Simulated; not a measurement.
Np4+, configuration [Rn] 5f3 (the NIST ground configuration).

All-electron calculation, scalar-relativistic Kohn-Sham, LDA (Slater exchange, VWN5 correlation), spin-polarised, spherical densities, finite nucleus; open shells are filled with parallel spins first (spin-orbit coupling, left out, can overturn this in heavy ions); Fermi nuclear charge, rms radius 5.7436 fm. Program: a radial shooting solver on a logarithmic mesh with Libxc functionals.

Energy parts (Ry):
part                        energy
total                  -57463.0404
kinetic                 67770.8921
electron-nucleus      -145404.0648
Hartree                 21101.4281
exchange-correlation     -931.2958

Orbitals (lengths in bohr, moments of r in powers of bohr; r(max) is where P^2 peaks; r(90%) holds 90 % of the orbital's charge):
orbital  occ.  eigenvalue (Ry)    r(max)       <r^4>  r(90%)
1s down     1        -8744.614  0.007980   1.854e-07  0.0249
1s up       1        -8744.614  0.007980   1.854e-07  0.0249
2s up       1        -1644.555   0.04755  0.00002526  0.0882
2s down     1        -1644.554   0.04755  0.00002525  0.0882
2p up       3        -1363.271   0.04072  0.00002318  0.0862
2p down     3        -1363.270   0.04072  0.00002318  0.0862
3s up       1        -418.9827    0.1347   0.0008903   0.214
3s down     1        -418.9597    0.1347   0.0008903   0.214
3p up       3        -341.0686    0.1376    0.001068   0.224
3p down     3        -341.0450    0.1376    0.001068   0.224
3d up       5        -274.2296    0.1125   0.0008252   0.211
3d down     5        -274.2106    0.1125   0.0008252   0.211
4s up       1        -109.6300    0.2996     0.01791   0.450
4s down     1        -109.6128    0.2996     0.01791   0.450
4p up       3        -84.16672    0.3206     0.02498   0.490
4p down     3        -84.15083    0.3206     0.02497   0.490
4d up       5        -58.83629    0.3235     0.03128   0.521
4d down     5        -58.81890    0.3236     0.03125   0.521
4f up       7        -32.11537    0.2801     0.03539   0.538
4f down     7        -32.09087    0.2801     0.03532   0.537
5s up       1        -26.85770    0.6204      0.3173   0.921
5s down     1        -26.77799    0.6199      0.3157   0.919
5p up       3        -18.90674    0.6898      0.5233    1.05
5p down     3        -18.80541    0.6890      0.5203    1.04
5d up       5        -10.61645    0.7786       1.053    1.25
5d down     5        -10.49408    0.7772       1.048    1.25
6s up       1         -6.46258     1.304       6.823    1.99
6s down     1         -6.34166     1.307       6.962    2.00
6p up       3         -4.43683     1.541       14.44    2.40
6p down     3         -4.34281     1.547       14.93    2.42
5f up       3         -3.12470     1.002       6.669    1.98
5f down     0         -2.99957     1.001       7.103    2.01

The highest occupied level is 5f up at -42.514 eV. The electron density at the nucleus is 7.433e+06 e/bohr^3 (large components only). The density falls to 0.001 e/bohr^3 at r = 3.39 bohr.

Cost: the calculation behind this took 0.34 s (wall time) on one thread (processor not recorded).
